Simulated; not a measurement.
Results of a calculation; reference values are marked as such.
The iridium ion Ir2+, configuration [Xe] 4f14 5d7. Code: a radial shooting solver on a logarithmic mesh with Libxc functionals. Model: Dirac Kohn-Sham, OLYP, spin-unpolarised, spherical densities, finite nucleus; open shells fill j = l - 1/2 first; Fermi nuclear charge, rms radius 5.4032 fm.

Radial electron density D(r) = 4 pi r^2 rho(r):

```
   r/bohr * D(r) (the largest magnitude, 142, reaches the edge; | marks zero)
 0.002595 |             *
 0.003021 |                *
 0.003517 |                   *
 0.004095 |                      *
 0.004767 |                          *
 0.005549 |                              *
 0.006512 |                                  *
 0.007581 |                                     *
 0.008826 |                                        *
  0.01027 |                                         *
  0.01196 |                                          *
  0.01392 |                                         *
  0.01634 |                                        *
  0.01902 |                                      *
  0.02215 |                                     *
  0.02578 |                                     *
  0.03001 |                                        *
  0.03522 |                                            *
    0.041 |                                                 *
  0.04774 |                                                     *
  0.05557 |                                                      *
  0.06469 |                                                   *
  0.07531 |                                               *
  0.08838 |                                           *
   0.1029 |                                          *
   0.1198 |                                              *
   0.1394 |                                                  *
   0.1623 |                                                 *
    0.189 |                                           *
   0.2218 |                                 *
   0.2582 |                           *
   0.3006 |                           *
   0.3499 |                              *
   0.4073 |                               *
    0.478 |                           *
   0.5565 |                    *
   0.6479 |             *
   0.7542 |         *
    0.878 |       *
    1.022 |      *
      1.2 |     *
    1.396 |   *
    1.626 |  *
    1.893 | *
    2.203 |*
    2.565 *
     3.01 *
    3.504 *
    4.079 *
    4.749 *
    5.529 *
    6.436 *
```

D(r) has 4 maxima, at r = 0.0119, 0.0538, 0.149, 0.391 bohr, and minima at 0.0232, 0.0965, 0.277 bohr, inside which lie 2.03, 11.12, 30.03 electrons.

The calculation behind this took 0.23 s (wall time) on one thread (processor not recorded).
